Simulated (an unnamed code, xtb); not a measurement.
**CH3NaSeSi: which of two structures lies lower**

Structure I: a singlet given by its coordinates. Structure II: a singlet given by its coordinates. Both are isolated molecules in the gas phase, relaxed with PBE0-D3(BJ)/def2-SVP.

I (Å):

```xyz
7

C    -1.5926   -1.8744    0.5615
Na    0.7857   -2.3881   -0.5927
Se    0.3926    0.1661   -1.1382
Si   -1.5307    0.0162   -0.0366
H    -0.7632   -2.1235    1.2557
H    -2.5178   -2.0704    1.1285
H    -1.6136   -2.5849   -0.2911
```

Close contacts (Å): C1–Na2 2.69, C1–Si4 1.98, Na2–Se3 2.64, Se3–Si4 2.22, C1–H5 1.11, C1–H6 1.10, C1–H7 1.11.

II (Å):

```tsv
atom	x (Å)	y (Å)	z (Å)
C	-1.5364	-0.5493	-0.1956
Na	-0.2463	-4.6646	1.5965
Se	0.8364	-2.8805	-0.1421
Si	-1.1523	-2.2421	0.5880
H	-1.0901	0.2278	0.4511
H	-1.0882	-0.4494	-1.1964
H	-2.6197	-0.3550	-0.2457
```

Close contacts (Å): C1–Si4 1.90, Na2–Se3 2.72, Na2–Si4 2.78, Se3–Si4 2.21, C1–H5 1.11, C1–H6 1.10, C1–H7 1.10.

Estimate which is lower in electronic energy at CCSD(T)/def2-SVP + ΔMP2/def2-TZVPP, and by roughly how much.

The CCSD(T)/def2-SVP + ΔMP2/def2-TZVPP calculation puts structure II lower, by 3.4 kcal/mol.

Level by level:

```json
{"level": "PBE0-D3(BJ)/def2-SVP", "geometry": "PBE0-D3(BJ)/def2-SVP", "E(II) − E(I) (kcal/mol)": "−4.3", "departure from the last row (kcal/mol)": "−0.9", "job, with rough time for the two": "optimisation, 3.7 min"}
{"level": "HF/def2-SVP", "geometry": "PBE0-D3(BJ)/def2-SVP", "E(II) − E(I) (kcal/mol)": "−5.1", "departure from the last row (kcal/mol)": "−1.7", "job, with rough time for the two": "part of the CCSD(T) run"}
{"level": "MP2/def2-SVP", "geometry": "PBE0-D3(BJ)/def2-SVP", "E(II) − E(I) (kcal/mol)": "−4.5", "departure from the last row (kcal/mol)": "−1.2", "job, with rough time for the two": "part of the CCSD(T) run"}
{"level": "CCSD(T)/def2-SVP", "geometry": "PBE0-D3(BJ)/def2-SVP", "E(II) − E(I) (kcal/mol)": "−3.6", "departure from the last row (kcal/mol)": "−0.2", "job, with rough time for the two": "single point"}
{"level": "CCSD(T)/def2-SVP + ΔMP2/def2-TZVPP", "geometry": "PBE0-D3(BJ)/def2-SVP", "E(II) − E(I) (kcal/mol)": "−3.4", "departure from the last row (kcal/mol)": "", "job, with rough time for the two": "single point, 1.9 min"}
```

The levels shown agree on the order. The largest departure from CCSD(T)/def2-SVP + ΔMP2/def2-TZVPP is that of HF/def2-SVP, 1.7 kcal/mol. Levels run at GFN2-xTB geometries aren't shown. The last row adds to CCSD(T) the change of the MP2 difference between the two basis sets, here +0.2 kcal/mol.

With harmonic frequencies from PBE0-D3(BJ)/def2-SVP (ideal gas, rigid rotor, one conformer each, 400 K, 1 atm): on the last row, ΔE + ΔZPE = −3.3 kcal/mol. A mode under 50 cm⁻¹ makes harmonic enthalpies and free energies unreliable, so none is given.

The correlated steps freeze 16 core orbitals; the filled d shell of Se is correlated; the last core shell of Na is correlated, in a basis made for valence electrons. Programs: unnamed code; the last row on 1 thread of AMD EPYC (Zen 3) on a shared host.

Timing: 14 timed runs behind this (inputs of 7 atoms) took 0.76 s to 5.3 min of wall time each (median 28 s), on one thread of AMD EPYC (Zen 3). The machines were shared, and the unnamed code was a development build.
